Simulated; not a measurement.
Reaction (redistribution): `CN([SiH3])P` + `C#C[SiH2]C[SiH3]` → `[SiH3]C[SiH2]P` + `C#CN(C)[SiH3]`

Program: an electronic-structure code. Geometries: PBE0-D4/def2-TZVP. ΔE: electronic, gas phase. CBS: MP2 limit from def2 TZ/QZ plus the TZ coupled-cluster correction, frozen cores. DFT in def2-TZVPP. Each species was taken in one conformer, which may not be the lowest.

`CN([SiH3])P`:

Cartesian coordinates in Å:
```
C 0.739 0.574 1.294
N -0.182 0.086 0.275
Si 0.206 0.270 -1.401
P -1.355 -1.037 0.808
H 0.209 0.720 2.239
H 1.575 -0.111 1.480
H 1.156 1.538 0.989
H -1.058 0.274 -2.180
H 1.069 -0.830 -1.921
H 0.934 1.556 -1.572
H -2.353 -0.793 -0.175
H -0.942 -2.249 0.167
```

`C#C[SiH2]C[SiH3]`:

```xyz
13

C    -3.253   -0.676   -1.192
C    -2.317   -0.357   -0.501
Si   -0.879    0.117    0.522
C     0.707   -0.096   -0.438
Si    2.258    0.354    0.511
H    -4.083   -0.956   -1.800
H    -1.049    1.534    0.935
H    -0.870   -0.739    1.736
H     0.779   -1.140   -0.763
H     0.651    0.519   -1.342
H     3.469    0.152   -0.329
H     2.208    1.780    0.933
H     2.380   -0.492    1.728
```

`[SiH3]C[SiH2]P`:

```xyz
13

Si   -1.505    0.773    1.351
C    -0.311   -0.394    0.498
Si    0.666    0.394   -0.891
P     2.118   -0.973   -1.946
H    -0.765    1.921    1.941
H    -2.243    0.078    2.441
H    -2.493    1.300    0.373
H    -0.871   -1.245    0.097
H     0.389   -0.792    1.240
H     1.458    1.538   -0.362
H    -0.265    0.916   -1.928
H     1.172   -2.026   -2.080
H     2.652   -1.493   -0.735
```

`C#CN(C)[SiH3]`:

Cartesian coordinates in Å:
```
C 0.182 -2.518 0.130
C 0.031 -1.324 0.106
N -0.130 0.002 0.085
C -1.386 0.504 -0.462
Si 1.252 1.025 0.376
H 0.315 -3.572 0.162
H -1.474 0.292 -1.532
H -1.436 1.584 -0.314
H -2.230 0.044 0.056
H 2.033 0.443 1.491
H 0.713 2.364 0.723
H 2.129 1.156 -0.820
```

CCSD(T)/CBS gives +44.0 kJ/mol.

(1) Another level gave +26.3 kJ/mol. Which?
A. r2SCAN/def2-TZVPP
B. ωB97X-V/def2-TZVPP
C. HF/def2-TZVPP
D. ωB97M-V/def2-TZVPP

Largest T1 diagnostic among the species: 0.012.

## Answers

(1) A. r2SCAN 26.3, ωB97M-V 40.3, ωB97X-V 34.7, HF/def2-TZVPP 48.2 kJ/mol.

In def2-TZVPP, CCSD(T) changes the Hartree–Fock value by −5.8 kJ/mol (the triples alone add −1.2 kJ/mol) and MP2 changes it by −3.7 kJ/mol. From PBE to PBE0 (25 % exact exchange), in def2-TZVPP and without D4, ΔE moves by +4.5 kJ/mol.

CCSD(T)/CBS has its own doubt, a few kJ/mol and more with outer-core shells, so smaller differences from it don't rank the levels.

Wall-clock times of runs on species here (12 to 13 atoms): PBE0-D4/def2-TZVPP single point (4 runs), 3.2 to 4.7 s each; wB97X-V/def2-TZVPP single point (4 runs), 7.5 to 11 s each; B97M-V/def2-TZVPP single point (3 runs), 9.5 to 11 s each; PBE0-D4/def2-TZVP relaxation (4 runs), 21 to 32 s each; PBE0-D4/def2-TZVP vibrational analysis (3 runs), 2.2 to 2.8 min each; CCSD(T)/def2-TZVPP single point (4 runs), 97 s to 3.5 min each. They ran on 4 threads of various AMD EPYC and Arm Neoverse processors. The hosts were shared, and the program was a development build.
